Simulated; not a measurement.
Fr, 87 electrons, occupied as [Rn] 7s1. All-electron calculation, scalar-relativistic Kohn-Sham, PBE, spin-polarised, spherical densities, point nucleus; open shells are filled with parallel spins first (spin-orbit coupling, left out, can overturn this in heavy ions); hard spherical wall at 6 bohr. Program: a radial shooting solver on a logarithmic mesh with Libxc functionals.

Normalised radial functions P(r) = r R(r), r in bohr:

r,6d up
0.0007769,0.0000
0.001036,0.0000
0.001393,0.0000
0.001873,0.0000
0.002498,0.0001
0.003359,0.0001
0.004515,0.0002
0.006071,0.0005
0.008097,0.0011
0.01089,0.0024
0.01464,0.0050
0.01952,0.0099
0.02625,0.0191
0.03529,0.0347
0.04706,0.0572
0.06328,0.0845
0.08507,0.1038
0.1144,0.0920
0.1526,0.0305
0.2051,-0.0719
0.2758,-0.1465
0.3678,-0.1108
0.4945,0.0460
0.6648,0.2115
0.8867,0.2348
1.192,0.0639
1.603,-0.2193
2.155,-0.4807
2.874,-0.6197
3.864,-0.5782
5.195,-0.2569

6d up (empty): eigenvalue 3.243 eV, 3 radial nodes at r = 0.168, 0.459, 1.28 bohr, <r> = 3.28 bohr, 90 % of the charge inside 4.54 bohr.

Run time: the run behind this took 0.52 s (wall time) on one thread (processor not recorded).
